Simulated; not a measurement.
Reactions of CH5AlClNO, SMILES `C[O][Al]([NH2])[Cl]`.

Calculated with an electronic-structure code (gas phase, PBE0-D4/def2-TZVP geometries, no zero-point term in ΔE). CCSD(T)/CBS is the MP2 limit (def2-TZVPP, def2-QZVPP) plus CCSD(T) − MP2 in def2-TZVPP, frozen cores. Functionals use def2-TZVPP. def2 core potentials past Kr. For Br, Ga, Ge, Sn outer-core shells are correlated without core-valence functions, which leaves a few kJ/mol of doubt a bond. Scalar relativity is left out up to krypton. One conformer a species, not always the lowest.

| reaction | CCSD(T)/CBS(def2) (kJ/mol) |
| --- | --- |
| `C[O][Al]([NH2])[Cl]` + `[F][Al]([Cl])[Br]` → `C[O][Al]([F])[Cl]` + `[NH2][Al]([Cl])[Br]` | -6 |
| `C[O][Al]([NH2])[Cl]` + `O[SiH](F)[SiH2]Br` → `[NH2][Al]([Cl])[Br]` + `CO[SiH2][SiH](O)F` | ? |
| `C[O][Al]([NH2])[Cl]` + `[F][Ga]([F])[Cl]` → `C[O][Al]([Cl])[Cl]` + `[NH2][Ga]([F])[F]` | ? |
| `C[O][Al]([NH2])[Cl]` + `B1NCO1` → `C[O][AlH][Cl]` + `NB1NCO1` | 4 |
| `C[O][Al]([NH2])[Cl]` + `[OH][Ga]([F])[Cl]` → `C[O][Al]([OH])[Cl]` + `[NH2][Ga]([F])[Cl]` | -34 |
| `C[O][Al]([NH2])[Cl]` + `CO[SiH2]N[SiH2]F` → `C[O][Al]([NH2])[O]C` + `F[SiH2]N[SiH2]Cl` | 42 |
| `C[O][Al]([NH2])[Cl]` + `C=C(O)Cl` → `[NH2][AlH][Cl]` + `CO/C=C(\O)Cl` | 207 |
| `C[O][Al]([NH2])[Cl]` + `NB1CS1` → `C[O][Al]([NH2])[NH2]` + `ClB1CS1` | ? |
| `C[O][Al]([NH2])[Cl]` + `[OH][SnH2][CH2][SiH3]` → `[NH2][Al]([Cl])[CH2][SiH3]` + `C[O][SnH2][OH]` | 88 |
| `C[O][Al]([NH2])[Cl]` + `[BH2][GeH2][SiH3]` → `C[O][Al]([NH2])[SiH3]` + `[BH2][GeH2][Cl]` | 112 |

Task: Fill in the missing values. (Best estimate.)

Result: Computed: `C[O][Al]([NH2])[Cl]` + `O[SiH](F)[SiH2]Br` → `[NH2][Al]([Cl])[Br]` + `CO[SiH2][SiH](O)F`: -15.9 kJ/mol; `C[O][Al]([NH2])[Cl]` + `[F][Ga]([F])[Cl]` → `C[O][Al]([Cl])[Cl]` + `[NH2][Ga]([F])[F]`: -8.3 kJ/mol; `C[O][Al]([NH2])[Cl]` + `NB1CS1` → `C[O][Al]([NH2])[NH2]` + `ClB1CS1`: +116.0 kJ/mol.

Largest T1 diagnostic: 0.014, for `ClB1CS1`.

Wall-clock times of runs on species here (4 to 14 atoms): PBE0-D4/def2-TZVPP single point (30 runs), 1.1 to 4.8 s each on 2 to 4 threads, plus one NVIDIA H100 GPU for 2 of the runs; PBE0-D4/def2-TZVP vibrational analysis (23 runs), 23 s to 5.1 min each on 2 to 4 threads. They ran on various AMD EPYC, Arm Neoverse and Intel Xeon processors (where recorded). Some hosts and some GPUs were shared, and the program was a development build.
